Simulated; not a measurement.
Starting geometry of a relaxation: H7Si3 (intended: SMILES [SiH3][SiH][SiH3]), torsions set: Si1-Si2-Si3-H8 = 60 deg, H4-Si1-Si2-Si3 = 90 deg.

```xyz
10

Si     1.9948     0.3863     0.1357
Si     0.0155    -0.1239    -0.9067
Si    -2.0093    -0.1329     0.1688
H      2.7581    -0.7093     0.7504
H      1.7074     1.3315     1.2212
H      2.9308     1.0564    -0.7780
H      0.1584    -1.2689    -1.8347
H     -2.4699     1.1130     0.7848
H     -2.0324    -1.1331     1.2456
H     -3.0532    -0.5189    -0.7869
```
Charge 0, spin multiplicity 2.

Calculation: B3LYP (VWN5)/def2-TZVP, unrestricted.

After 15 energy evaluations the energy has fallen by 10.21 kJ/mol and the intended bonds are there. The end point (Cs): minimum. The set torsions now read 50, 70°.

Final geometry:
```xyz
10

Si     1.9603     0.4777     0.1541
Si     0.0029    -0.0739    -1.0011
Si    -1.9998    -0.2382     0.1956
H      2.4215    -0.6187     1.0461
H      1.7116     1.6818     0.9837
H      3.0446     0.7759    -0.8137
H      0.2000    -1.2189    -1.9328
H     -2.1740     0.9822     1.0207
H     -2.0280    -1.4206     1.0966
H     -3.1388    -0.3470    -0.7489
```

At the end point <S²> = 0.75. Bonds are judged by distance (1.2 times the sum of covalent radii, 1.32 for bridging hydrogen, 1.5 where pieces are held stiffly; atoms across a flat four-ring of two O, N, S or halogen bridges, and doubly bridged s-block atoms, are not joined).
